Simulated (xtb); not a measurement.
C2H2F (SMILES C=[C]F), doublet, at a GFN2-xTB geometry, atoms displaced at random by about 0.06 Å a coordinate; GFN2-xTB (xtb).

This input is right and runs as meant.

Here is a job for xtb.
```
$ xtb mol.xyz --gfn 2 --chrg 0 --uhf 1 --opt --json

# file mol.xyz
5

C      0.05732301     0.36523877    -0.12545663
C      1.27351821    -0.16265614     0.07301098
F     -1.24297395    -0.04783099     0.02962273
H      1.42353508    -1.11567282    -0.12779336
H      2.09231960     0.51557458    -0.05399713
```

It converges to -9.89385 Eh.

Edit:
```diff
-$ xtb mol.xyz --gfn 2 --chrg 0 --uhf 1 --opt --json
+$ xtb mol.xyz --gfn 3 --chrg 0 --uhf 1 --opt --json
```

Task: What happens when this is run?

Result: --gfn 3 names no method. The program accepts it and gives the same energy as the correct input, -9.89385 Eh, so here the slip does no harm.

Edit:
```diff
-$ xtb mol.xyz --gfn 2 --chrg 0 --uhf 1 --opt --json
+$ xtb mol.xyz --gfn 2 --chrg 0 --uhf 1 --opt --solvent --json
```

Task: What does the program do after this edit?

Result: An option is misspelt. The program ignores the option; the run is otherwise unchanged.

Edit:
```diff
-$ xtb mol.xyz --gfn 2 --chrg 0 --uhf 1 --opt --json
+$ xtb mol.xyz --gfn 2 --chrg 0 --uhf 1 --opt --alpb acetoitrile --json
```

Task: Predict the outcome of the edited job.

Result: The solvent name is misspelt. The program stops before any SCF cycle: `-1- solv_model_loadInternalParam: solvent: 'acetoitrile' is not parametrized`.
